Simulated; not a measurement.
`N=C[CH2][SnH3]` + `OBO` → `OB[O][SnH3]` + `CC=N`  (ligand exchange at the Sn–C bond)

Program: an electronic-structure code. Geometries: PBE0-D4/def2-TZVP. ΔE: electronic, gas phase. CCSD(T)/CBS is the MP2 limit (def2-TZVPP, def2-QZVPP) plus CCSD(T) − MP2 in def2-TZVPP, frozen cores. This one scheme is used for every species. DFT in def2-TZVPP. B3LYP here is the variant with VWN-RPA as its local correlation; programs differ in this. Elements past krypton have def2 core potentials. For Sn outer-core shells are correlated without core-valence functions, which leaves a few kJ/mol of doubt a bond. Each species was taken in one conformer, which may not be the lowest.

Task: Is it downhill or uphill in electronic energy at CCSD(T)/CBS, and by how much? (Estimate.)

Result: Computed: Downhill: ΔE = -41.8 kJ/mol.

Task: What do these levels give: PBE-D4, r2SCAN-D4, ωB97X-V, ωB97M-V, B2PLYP, PBE, PBE0, B3LYP, HF/def2-TZVPP, SCS-MP2/def2-TZVPP, CCSD/def2-TZVPP, CCSD/CBS(def2)? (Best estimate.)

Result: The calculation gave: PBE-D4 -34.6, r2SCAN-D4 -42.3, ωB97X-V -45.5, ωB97M-V -41.8, B2PLYP -44.0, PBE -35.9, PBE0 -35.6, B3LYP -44.9, HF/def2-TZVPP -55.7, SCS-MP2/def2-TZVPP -41.9, CCSD/def2-TZVPP -41.2, CCSD/CBS(def2) -43.0 kJ/mol.

Largest T1 diagnostic among the species: 0.014.

In def2-TZVPP, CCSD(T) changes the Hartree–Fock value by +15.8 kJ/mol (the triples alone add +1.2 kJ/mol) and MP2 changes it by +21.0 kJ/mol.

Wall-clock times of runs on species here (6 to 11 atoms): PBE-D4/def2-TZVPP single point (4 runs), 1.1 to 3 s each; r2SCAN-D4/def2-TZVPP single point (4 runs), 1.8 to 4.3 s each; PBE0-D4/def2-TZVP relaxation (4 runs), 19 to 25 s each; CCSD(T)/def2-TZVPP single point (4 runs), 12 s to 2.7 min each. They ran on 2 to 4 threads of AMD EPYC 7R13 or Arm Neoverse V1 (where recorded). Some hosts were shared with other jobs. The program was a development build.
